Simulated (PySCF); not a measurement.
# Finite-field polarisability of F+ (fluorine, charge +1)

[He] 2s2 2p4, high-spin 3P determinant. Calculation: PySCF 2.14, in aug-cc-pVTZ-DK (5s4p3d2f, 46 functions); the spin-free X2C one-electron Hamiltonian (Gaussian nucleus). Frozen: 1s2. Energy changes in a uniform field (μhartree):

```csv
axis,F (au),HF,MP2,CCSD,CCSD(T)
x,0.011,-108.614,-110.886,-110.790,-111.101
x,0.022,-434.497,-443.595,-443.210,-444.458
y,0.011,-95.364,-99.878,-100.459,-100.932
y,0.022,-381.582,-399.661,-401.994,-403.891
```

By symmetry the remaining axis equals x.

Question: Derive α along x at CCSD(T) from the two fields.

Answer: With ΔE = −αF²/2 − γF⁴/24, α = −(16 ΔE(F) − ΔE(2F))/(6F²) = 1.836 bohr³.

Question: And the mean polarisability at each level?

Answer: The components xx, yy, zz at CCSD(T) are 1.836, 1.668, 1.836, the third axis being equal by symmetry to one of the two computed. Means: HF 1.722, MP2 1.772, CCSD 1.774, CCSD(T) 1.780 bohr³.
